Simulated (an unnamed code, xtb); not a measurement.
**CH3AuBCl: which of two structures lies lower**

We compare I, `C[B](Cl)[Au]`, a singlet, with II, a singlet given by its coordinates. Both are isolated molecules in the gas phase, relaxed with PBE0-D3(BJ)/def2-SVP.

I (Å):

```xyz
7

C    -0.9494   -0.5266    2.0648
Au    1.2582   -2.6705    1.5962
B    -0.1899   -1.4033    1.0232
Cl   -0.5598   -1.3268   -0.6910
H    -1.7167    0.1204    1.6143
H    -1.4187   -1.1784    2.8209
H    -0.2258    0.0954    2.6181
```

II (Å):

```json
{"atom": "C", "x (Å)": "0.0992", "y (Å)": "-0.9265", "z (Å)": "-0.3069"}
{"atom": "Au", "x (Å)": "1.7486", "y (Å)": "-0.5234", "z (Å)": "0.8605"}
{"atom": "B", "x (Å)": "0.0608", "y (Å)": "0.5703", "z (Å)": "-0.6578"}
{"atom": "Cl", "x (Å)": "-0.9994", "y (Å)": "1.6889", "z (Å)": "0.2259"}
{"atom": "H", "x (Å)": "-0.6672", "y (Å)": "-1.3540", "z (Å)": "0.3538"}
{"atom": "H", "x (Å)": "0.6835", "y (Å)": "1.0406", "z (Å)": "-1.5785"}
{"atom": "H", "x (Å)": "0.4571", "y (Å)": "-1.6340", "z (Å)": "-1.0679"}
```

Close contacts (Å): C1–Au2 2.06, C1–B3 1.54, Au2–B3 2.52, B3–Cl4 1.78, C1–H5 1.10, C1–H7 1.10, B3–H6 1.21.

Runs give these differences E(II) − E(I): GFN2-xTB +5.6 kcal/mol; r2SCAN-D4/def2-SVP +18.1 kcal/mol (at GFN2-xTB geometries).

Estimate E(II) − E(I) at the level CCSD(T)/def2-TZVP.

Calculated at CCSD(T)/def2-TZVP: E(II) − E(I) = +15.8 kcal/mol, so structure I lies lower.

Level by level:

```csv
level,geometry,E(II) − E(I) (kcal/mol),departure from the last row (kcal/mol),"job, with rough time for the two"
GFN2-xTB,GFN2-xTB,+5.6,−10.2,optimisation
r2SCAN-D4/def2-SVP,GFN2-xTB,+18.1,+2.3,"single point, 4.7 s"
PBE0-D3(BJ)/def2-SVP,PBE0-D3(BJ)/def2-SVP,+16.6,+0.8,"optimisation, 59 s"
HF/def2-TZVP,PBE0-D3(BJ)/def2-SVP,+8.8,−7.0,part of the CCSD(T) run
MP2/def2-TZVP,PBE0-D3(BJ)/def2-SVP,+17.7,+1.9,part of the CCSD(T) run
CCSD(T)/def2-TZVP,PBE0-D3(BJ)/def2-SVP,+15.8,,"single point, 1.9 min"
```

None of the levels shown reverses the order. The largest departure from CCSD(T)/def2-TZVP is that of GFN2-xTB, 10.2 kcal/mol.

With harmonic frequencies from PBE0-D3(BJ)/def2-SVP (ideal gas, rigid rotor, one conformer each, 298.15 K, 1 atm): on the last row, ΔE + ΔZPE = +15.2 kcal/mol. A mode under 50 cm⁻¹ makes harmonic enthalpies and free energies unreliable, so none is given.

The T1 diagnostic of structures I and II is large, so the coupled-cluster value is less sure. The correlated steps freeze 7 core orbitals; the last core shell of Au is correlated, in a basis made for valence electrons. Atoms past krypton carry core potentials in the def2 sets and no spin–orbit term is included. Programs: unnamed code, xtb 6.7.1; the last row on 2 threads of Intel(R) Xeon(R) Processor @ 2.70GHz on a shared host.
